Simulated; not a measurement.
Consider the redistribution: `Cl[SiH]1[CH2][GeH2]1` + `O[SiH2]N[SiH](O)F` → `[CH2]1[SiH2][GeH2]1` + `O[Si@H](F)N[Si@H](O)Cl`.

Isolated molecules relaxed with PBE0-D4/def2-TZVP; ΔE leaves out vibrations. CCSD(T)/CBS is the MP2 limit (def2-TZVPP, def2-QZVPP) plus CCSD(T) − MP2 in def2-TZVPP, frozen cores. For Ge outer-core shells are correlated without core-valence functions, which leaves a few kJ/mol of doubt a bond. Scalar relativity is left out up to krypton. One conformer a species, not always the lowest.

```tsv
species	CCSD(T)/CBS(def2) energy (Eh)
`Cl[SiH]1[CH2][GeH2]1`	-2866.03987
`O[SiH2]N[SiH](O)F`	-886.85435
`[CH2]1[SiH2][GeH2]1`	-2406.80649
`O[Si@H](F)N[Si@H](O)Cl`	-1346.09870
```

Question: Work out ΔE.

Answer: ΔE = (-2406.80649) + (-1346.09870) − (-2866.03987) − (-886.85435) = -0.01097 Eh = -6.9 kcal/mol.

Largest T1 diagnostic among the species: 0.012.

In def2-TZVPP, CCSD(T) changes the Hartree–Fock value by −1.5 kcal/mol (the triples alone add −0.2 kcal/mol) and MP2 changes it by −1.2 kcal/mol. The D4 term adds −1.2 kcal/mol with B3LYP and −0.6 kcal/mol with PBE0; it sums over pairs of atoms, weighted by their polarisabilities, and B3LYP, whose exchange is more repulsive, gets the larger term.

B3LYP here is the variant with VWN-RPA as its local correlation; programs differ in this.

Wall-clock times of runs on species here (9 to 12 atoms): PBE0-D4/def2-TZVPP single point (4 runs), 3.4 to 14 s each on 2 to 4 threads, plus one NVIDIA H100 GPU for 2 of the runs; PBE0-D4/def2-TZVP vibrational analysis, 2 min on 4 threads. They ran on AMD EPYC 7R13 or Arm Neoverse V1 (where recorded). Some hosts and some GPUs were shared, so the times are rough. The program was a development build.
